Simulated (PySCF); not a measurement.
## A series of derivatives of [SiH3]C=CC[SiH3]

Parent skeleton `[SiH3:1][CH:2]=[CH:3][CH2:4][SiH3:5]`; one hydrogen on atom 3 is replaced by X. Hydrogens on one atom are averaged.

[PySCF 2.14.0 with density-fitted response routines: σ from GIAO-PBE0/pcSseg-1; coordinates at the GFN2-xTB level; rapidly exchanging positions averaged; a single conformation; non-relativistic Hamiltonian; in vacuum]

Shifts are taken against calculated references (same method and geometry level): TMS for 29Si, 13C, 1H.

Parent (X = H): Si1 -75.0, C2 124.5, C3 157.7, C4 24.7, Si5 -69.5, H(Si1) 4.16, H(C2) 5.83, H(C4) 1.94, H(Si5) 3.85 ppm. Effects are Δδ = δ(X) − δ(H), positive for deshielding.

Known members:
| X | Si1 | C2 | C3 | C4 | Si5 | H(Si1) | H(C2) | H(C4) | H(Si5) |
| --- | --- | --- | --- | --- | --- | --- | --- | --- | --- |
| OCHO | -8.9 | -12.7 | +10.4 | -0.1 | +1.0 | -0.25 | -0.19 | +0.16 | +0.07 |
| CH2F | -9.4 | -3.6 | +5.1 | -2.5 | +2.6 | -0.01 | +0.11 | -0.26 | +0.10 |
| CH2CN | -13.5 | -2.5 | +2.9 | -4.3 | -0.9 | +0.01 | -0.14 | +0.26 | +0.10 |
| nPr | -15.9 | -10.7 | +15.9 | +2.0 | +4.0 | -0.05 | -0.39 | +0.05 | +0.07 |

Four more derivatives gave (Δδ, ppm):
| compound | Si1 | C2 | C3 | C4 | Si5 | H(Si1) | H(C2) | H(C4) | H(Si5) |
| --- | --- | --- | --- | --- | --- | --- | --- | --- | --- |
| 1 | -16.0 | -9.9 | +19.9 | -6.6 | +8.8 | +0.01 | -0.47 | -0.07 | +0.10 |
| 2 | -12.1 | -9.3 | +5.3 | +2.1 | +1.2 | -0.01 | -0.17 | +0.17 | +0.19 |
| 3 | -11.0 | -29.0 | +19.3 | +2.9 | +6.9 | -0.05 | -1.23 | +0.00 | +0.30 |
| 4 | -14.8 | -8.6 | +12.3 | -2.8 | -2.6 | -0.05 | -0.31 | +0.02 | +0.11 |

Question: Their substituents are Cl, N=CH2, allyl, iPr. Which is which?

Answer: 1: X = iPr (CC(C)/C(=C\[SiH3])C[SiH3]); 2: X = Cl ([SiH3]/C=C(/Cl)C[SiH3]); 3: X = N=CH2 (C=N/C(=C\[SiH3])C[SiH3]); 4: X = allyl (C=CC/C(=C/[SiH3])C[SiH3]).

Timing: 9 timed runs behind this (PBE0/pcSseg-1 NMR shielding; inputs of 15 to 24 atoms) took 21 to 69 s of wall time each (median 37 s), on one thread of various Arm Neoverse and Intel Xeon processors. The hosts were shared with other jobs, which can slow a run.
